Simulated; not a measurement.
Compare A (`CCCI`) with its isomer B (`CC(C)I`).

Gas-phase electronic energies from the program, PBE0-D4/def2-TZVP geometries. CBS: MP2 limit from def2 TZ/QZ plus the TZ coupled-cluster correction, frozen cores. Functionals use def2-TZVPP. B3LYP here is the variant with VWN-RPA as its local correlation; programs differ in this. Elements past krypton have def2 core potentials. For I outer-core shells are correlated without core-valence functions, which leaves a few kJ/mol of doubt a bond. One conformer a species, not always the lowest.

A:

```xyz
11

C     0.169   -1.158   -0.586
C     0.614    0.047    0.222
C    -0.398    1.166    0.283
I    -2.192    0.628    1.345
H     0.960   -1.908   -0.633
H    -0.713   -1.625   -0.143
H    -0.084   -0.872   -1.611
H     0.887   -0.256    1.237
H     1.521    0.474   -0.227
H    -0.742    1.469   -0.705
H    -0.022    2.036    0.817
```

B:

Z-matrix (Å, degrees):
```
C
C 1 1.510
H 1 1.090 2 111.9
H 1 1.092 2 111.1 3 121.3
H 1 1.096 2 109.1 3 -119.8
C 2 1.510 1 113.5 3 179.7
I 2 2.172 1 109.5 3 -57.7
H 2 1.090 1 110.8 3 54.2
H 6 1.090 2 111.9 1 -179.7
H 6 1.092 2 111.1 1 59.0
H 6 1.096 2 109.1 1 -59.9
```

Q: Which is lower in electronic energy at CCSD(T)/CBS, and by how much? (Estimate.)

A: The calculation gave: B, by 1.7 kcal/mol.

Q: Give E(B) − E(A) in kcal/mol with CCSD(T)/def2-TZVPP, PBE0-D4, B3LYP-D4, PBE-D4, B2PLYP, HF/def2-TZVPP, r2SCAN-D4. (Estimate.)

A: The calculation gave: CCSD(T)/def2-TZVPP -1.7, PBE0-D4 -1.4, B3LYP-D4 -1.5, PBE-D4 -1.5, B2PLYP -1.5, HF/def2-TZVPP -0.9, r2SCAN-D4 -1.8. None reverses the order clearly.

Largest T1 diagnostic: 0.009.

In def2-TZVPP, CCSD(T) changes the Hartree–Fock value by −0.7 kcal/mol (the triples alone add −0.2 kcal/mol) and MP2 changes it by −1.2 kcal/mol.

Wall times of runs on species here (11 atoms): PBE-D4/def2-TZVPP single point (2 runs), 2 to 2.3 s each; PBE0-D4/def2-TZVPP single point (2 runs), 2.2 to 2.6 s each; B3LYP-D4/def2-TZVPP single point (2 runs), 3.6 to 4 s each; PBE0-D4/def2-TZVP relaxation (2 runs), 18 to 19 s each; PBE0-D4/def2-TZVP vibrational analysis, 2 min; CCSD(T)/def2-TZVPP single point (2 runs), 2.6 to 3 min each. They ran on 4 threads of Arm Neoverse V2. The hosts were shared with other jobs. The program was a development build.
